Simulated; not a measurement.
Reactions of CH8BNSi, SMILES `CB(N)[SiH3]`.

Calculated with an electronic-structure code (gas phase, PBE0-D4/def2-TZVP geometries, no zero-point term in ΔE). CBS: MP2 limit from def2 TZ/QZ plus the TZ coupled-cluster correction, frozen cores. This one scheme is used for every species. Functionals use def2-TZVPP. def2 core potentials past Kr. For Br, Sb outer-core shells are correlated without core-valence functions, which leaves a few kJ/mol of doubt a bond. Scalar relativity is left out up to krypton. One conformer a species, not always the lowest.

| reaction | CCSD(T)/CBS(def2) (kcal/mol) |
| --- | --- |
| `CB(N)[SiH3]` + `CS[SiH2]O` → `CSB(C)N` + `O[SiH2][SiH3]` | -0.7 |
| `CB(N)[SiH3]` + `C[NH][AlH][Cl]` → `[SiH3][NH][AlH][Cl]` + `CB(C)N` | ? |
| `CB(N)[SiH3]` + `COC(C)=O` → `CC(=O)O[SiH3]` + `CB(C)N` | -43.9 |
| `CB(N)[SiH3]` + CH₃NH₂ → `CNB(C)[SiH3]` + NH₃ | -2.5 |
| `CB(N)[SiH3]` + `[SiH3][SiH3]` → `CB(N)[SiH2][SiH3]` + SiH₄ | -1.7 |
| `CB(N)[SiH3]` + BH₃ → `BB(N)[SiH3]` + CH₄ | 1.7 |
| `CB(N)[SiH3]` + `C[SiH3]` → `NB([SiH3])C[SiH3]` + CH₄ | -3.4 |
| `CB(N)[SiH3]` + `N[BH][SbH2]` → `N[B]([SiH3])[SbH2]` + `CBN` | ? |
| `CB(N)[SiH3]` + HBr → `CB(N)Br` + SiH₄ | ? |
| `CB(N)[SiH3]` + `B[SiH](O)F` → `CB(N)[SiH2]O` + `B[SiH2]F` | 7.3 |

(1) Fill in the missing values. (Estimate.)

Largest T1 diagnostic: 0.014, for `CC(=O)O[SiH3]`.

## Answers

(1) The program gave: `CB(N)[SiH3]` + `C[NH][AlH][Cl]` → `[SiH3][NH][AlH][Cl]` + `CB(C)N`: -36.8 kcal/mol; `CB(N)[SiH3]` + `N[BH][SbH2]` → `N[B]([SiH3])[SbH2]` + `CBN`: -1.8 kcal/mol; `CB(N)[SiH3]` + HBr → `CB(N)Br` + SiH₄: -25.2 kcal/mol.

Wall times of runs on species here (2 to 15 atoms): PBE0-D4/def2-TZVPP single point (28 runs), 0.25 to 6.5 s each; PBE0-D4/def2-TZVP vibrational analysis (24 runs), 1.7 s to 4.3 min each. They ran on 2 to 4 threads of various AMD EPYC, Arm Neoverse and Intel Xeon processors (where recorded). Some hosts were shared, so the times are rough. The program was a development build.
